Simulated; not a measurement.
`N=C(Cl)BN` + NH₃ → `NBN` + `N=CCl`  (ligand exchange at a B–C bond)

Gas-phase electronic energies from the program, PBE0-D4/def2-TZVP geometries. CCSD(T)/CBS adds triple-zeta CCSD(T) − MP2 to the extrapolated MP2 energy (def2 sets, frozen cores). This one scheme is used for every species. Functionals use def2-TZVPP. B3LYP here is the variant with VWN-RPA as its local correlation; programs differ in this. HSE06 is defined as in plane-wave codes. Each species was taken in one conformer, which may not be the lowest.

Is it downhill or uphill in electronic energy at CCSD(T)/CBS, and by how much? (Estimate.)

The program gave: Downhill: ΔE = -12.6 kcal/mol.

What do these levels give: revPBE-D4, PBE0-D4, HSE06-D4, BHLYP-D4, B2PLYP, BLYP, r2SCAN, B3LYP, CAM-B3LYP, HF/def2-TZVPP, HF/def2-QZVPP, MP2/CBS(def2)? (Best estimate.)

The calculation gave: revPBE-D4 -11.2, PBE0-D4 -13.7, HSE06-D4 -13.6, BHLYP-D4 -15.1, B2PLYP -14.1, BLYP -13.6, r2SCAN -13.1, B3LYP -14.9, CAM-B3LYP -15.9, HF/def2-TZVPP -17.9, HF/def2-QZVPP -18.2, MP2/CBS(def2) -13.1 kcal/mol.

Largest T1 diagnostic among the species: 0.014.

In def2-TZVPP, CCSD(T) changes the Hartree–Fock value by +5.1 kcal/mol (the triples alone add +1.2 kcal/mol) and MP2 changes it by +4.7 kcal/mol. From PBE to PBE0 (25 % exact exchange), in def2-TZVPP and without D4, ΔE moves by −1.5 kcal/mol. Leaving LDA and LC-ωPBE aside and taking each functional with its dispersion term where it has one, the values spread over 3.8 kcal/mol, from BHLYP-D4 to revPBE-D4. LDA lies −0.9 kcal/mol from PBE without D4.

Wall times of runs on species here (4 to 9 atoms): LC-wPBE/def2-TZVPP single point (3 runs), 0.75 to 4.5 s each; PBE0-D4/def2-TZVPP single point (4 runs), 0.46 to 4.6 s each; PBE0-D4/def2-TZVP relaxation (4 runs), 2.4 to 46 s each; PBE0-D4/def2-TZVP vibrational analysis (4 runs), 7.5 s to 3.2 min each. They ran on 2 threads of AMD EPYC 7R13 or Arm Neoverse V1 (where recorded). Some hosts were shared with other jobs. The program was a development build.
